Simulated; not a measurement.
Born–Oppenheimer molecular dynamics of C$_{2}$H$_{8}$MgO (12 atoms, charge 0, multiplicity 1). It starts from a rough guess of a transition structure, not a stationary point.

All numbers below come from UKS PBE-D4/6-31G.

* ensemble: NVE (velocity Verlet)
* time step: 0.5 fs
* steps asked: 150
* starting velocities drawn for: 600 K
* seed: 834146

Frames 0.5 fs apart, positions in Å.

Velocities at 0 fs (Å/ps):

```
Mg 3.15 1.21 -1.99
O 1.47 -5.28 -2.72
C 0.37 9.71 4.68
C -4.06 0.84 2.87
H -1.90 -13.46 -10.24
H -16.93 -0.19 -16.64
H -24.08 -3.60 10.09
H 24.39 -5.00 -23.85
H 7.02 4.69 -23.53
H -23.13 -25.30 70.04
H 11.94 -32.71 -17.27
H -32.65 4.55 12.47
```

```xyz
12
Properties=species:S:1:pos:R:3 time_fs=0 energy_less_start_eV=0.000 T=600
Mg -0.802 -0.729 0.325
O 0.663 0.858 -0.759
C 1.659 1.698 -1.223
C -1.240 -2.180 1.779
H -0.562 1.026 -1.092
H -1.532 0.859 -1.122
H 1.506 2.730 -0.871
H 2.636 1.355 -0.860
H 1.688 1.706 -2.324
H -2.014 -1.786 2.435
H -0.381 -2.446 2.392
H -1.622 -3.089 1.321
12
Properties=species:S:1:pos:R:3 time_fs=0.5 energy_less_start_eV=-0.014 T=610
Mg -0.800 -0.728 0.324
O 0.664 0.855 -0.760
C 1.659 1.702 -1.221
C -1.242 -2.180 1.781
H -0.562 1.019 -1.097
H -1.540 0.858 -1.129
H 1.494 2.728 -0.866
H 2.648 1.352 -0.872
H 1.692 1.708 -2.337
H -2.026 -1.798 2.470
H -0.374 -2.462 2.383
H -1.639 -3.087 1.327
12
Properties=species:S:1:pos:R:3 time_fs=1 energy_less_start_eV=0.000 T=600
Mg -0.799 -0.727 0.322
O 0.664 0.852 -0.761
C 1.659 1.708 -1.219
C -1.244 -2.179 1.782
H -0.561 1.012 -1.102
H -1.549 0.856 -1.136
H 1.483 2.728 -0.861
H 2.661 1.350 -0.884
H 1.695 1.711 -2.348
H -2.037 -1.811 2.505
H -0.367 -2.478 2.375
H -1.655 -3.087 1.332
12
Properties=species:S:1:pos:R:3 time_fs=1.5 energy_less_start_eV=0.036 T=573
Mg -0.797 -0.726 0.321
O 0.664 0.849 -0.762
C 1.660 1.712 -1.217
C -1.246 -2.179 1.784
H -0.560 1.006 -1.107
H -1.558 0.852 -1.142
H 1.472 2.729 -0.855
H 2.674 1.349 -0.896
H 1.699 1.714 -2.359
H -2.048 -1.823 2.539
H -0.359 -2.495 2.368
H -1.673 -3.087 1.336
12
Properties=species:S:1:pos:R:3 time_fs=2 energy_less_start_eV=0.085 T=536
Mg -0.795 -0.725 0.320
O 0.663 0.845 -0.763
C 1.661 1.718 -1.215
C -1.248 -2.178 1.785
H -0.557 1.000 -1.112
H -1.567 0.848 -1.147
H 1.462 2.731 -0.850
H 2.685 1.348 -0.907
H 1.703 1.718 -2.368
H -2.055 -1.836 2.571
H -0.351 -2.511 2.360
H -1.690 -3.087 1.340
12
Properties=species:S:1:pos:R:3 time_fs=2.5 energy_less_start_eV=0.134 T=498
Mg -0.793 -0.724 0.319
O 0.662 0.841 -0.764
C 1.663 1.722 -1.214
C -1.251 -2.177 1.787
H -0.554 0.993 -1.117
H -1.575 0.841 -1.150
H 1.452 2.734 -0.844
H 2.695 1.348 -0.919
H 1.707 1.722 -2.374
H -2.060 -1.849 2.599
H -0.344 -2.526 2.351
H -1.707 -3.088 1.343
12
Properties=species:S:1:pos:R:3 time_fs=3 energy_less_start_eV=0.175 T=466
Mg -0.791 -0.723 0.317
O 0.661 0.837 -0.764
C 1.664 1.727 -1.212
C -1.254 -2.176 1.790
H -0.550 0.988 -1.121
H -1.582 0.834 -1.152
H 1.444 2.738 -0.839
H 2.703 1.350 -0.930
H 1.710 1.727 -2.377
H -2.061 -1.863 2.625
H -0.337 -2.540 2.342
H -1.724 -3.089 1.346
12
Properties=species:S:1:pos:R:3 time_fs=3.5 energy_less_start_eV=0.199 T=448
Mg -0.789 -0.721 0.316
O 0.659 0.832 -0.765
C 1.666 1.732 -1.212
C -1.257 -2.176 1.792
H -0.545 0.982 -1.125
H -1.589 0.825 -1.154
H 1.436 2.743 -0.834
H 2.709 1.353 -0.941
H 1.713 1.733 -2.377
H -2.057 -1.878 2.646
H -0.332 -2.554 2.333
H -1.741 -3.089 1.349
12
Properties=species:S:1:pos:R:3 time_fs=4 energy_less_start_eV=0.202 T=446
Mg -0.787 -0.720 0.314
O 0.658 0.828 -0.765
C 1.668 1.736 -1.211
C -1.260 -2.175 1.795
H -0.540 0.976 -1.130
H -1.594 0.814 -1.154
H 1.430 2.748 -0.828
H 2.712 1.358 -0.951
H 1.716 1.739 -2.374
H -2.050 -1.893 2.663
H -0.328 -2.567 2.322
H -1.756 -3.088 1.351
12
Properties=species:S:1:pos:R:3 time_fs=4.5 energy_less_start_eV=0.181 T=462
Mg -0.785 -0.718 0.312
O 0.656 0.823 -0.765
C 1.670 1.741 -1.211
C -1.264 -2.175 1.798
H -0.533 0.971 -1.134
H -1.599 0.802 -1.153
H 1.425 2.753 -0.824
H 2.714 1.364 -0.960
H 1.717 1.746 -2.368
H -2.039 -1.908 2.677
H -0.326 -2.579 2.311
H -1.771 -3.086 1.353
12
Properties=species:S:1:pos:R:3 time_fs=5 energy_less_start_eV=0.141 T=493
Mg -0.783 -0.716 0.311
O 0.653 0.818 -0.765
C 1.672 1.745 -1.211
C -1.267 -2.174 1.802
H -0.526 0.966 -1.137
H -1.603 0.789 -1.151
H 1.422 2.758 -0.819
H 2.712 1.371 -0.969
H 1.718 1.754 -2.359
H -2.023 -1.923 2.686
H -0.326 -2.589 2.298
H -1.784 -3.082 1.355
12
Properties=species:S:1:pos:R:3 time_fs=5.5 energy_less_start_eV=0.088 T=533
Mg -0.781 -0.714 0.309
O 0.651 0.813 -0.766
C 1.675 1.749 -1.212
C -1.271 -2.174 1.806
H -0.518 0.961 -1.141
H -1.605 0.774 -1.147
H 1.420 2.762 -0.815
H 2.709 1.380 -0.976
H 1.718 1.763 -2.348
H -2.005 -1.937 2.692
H -0.328 -2.598 2.285
H -1.797 -3.077 1.357
```

Of the whole run (75 fs, mean temperature of the second half 730 K): The conserved energy stayed within 0.29 meV per atom of its start (net change -0.018 meV per atom), so the integration is sound. A run of 0.075 ps of so small a system gives no equilibrium averages. The orbitals were unrestricted but ended closed-shell. Limits of this set-up: no polarisation functions.

The run took 9.7 min on 1 thread of Arm Neoverse V1, on a shared host, peak memory 0.14 GiB.
